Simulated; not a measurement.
CBCl2F3, SMILES `FC(F)(F)B(Cl)Cl` from Hartree–Fock to CCSD(T)

Z-matrix (Å, degrees):
```
C
F 1 1.342
F 1 1.336 2 107.3
F 1 1.344 2 107.5 3 115.1
B 1 1.617 2 110.7 3 -124.5
Cl 5 1.724 1 117.7 2 -56.9
Cl 5 1.722 1 120.0 2 123.4
```

The species carries charge 0 and has multiplicity 1. Geometry: relaxed with PBE0-D4/def2-TZVP. Frozen core, restricted reference. CBS rows extrapolate triple and quadruple zeta; past MP2 they add the triple-zeta difference.

| basis | HF (Eh) | MP2 corr. |
| --- | --- | --- |
| def2-SVP | -1279.38040 | -1.02022 |
| def2-TZVPP | -1280.13650 | -1.36477 |
| def2-QZVPP | -1280.17677 | -1.49282 |

(1) Estimate the CCSD correlation energy and the (T) correction in each basis where they were run (hartree).

Results:

(1) 
```tsv
basis	CCSD corr.	(T)
def2-SVP	-1.05563	-0.02385
def2-TZVPP	-1.39858	-0.05245
CBS(def2)	-1.62149	as TZ
```

Wall times of runs on this molecule (7 atoms): PBE0-D4/def2-SVP single point, 1.2 s; CCSD(T)/def2-TZVPP single point, 4.4 min. They ran on 4 threads of Arm Neoverse V1. The hosts were shared with other jobs. The program was a development build.
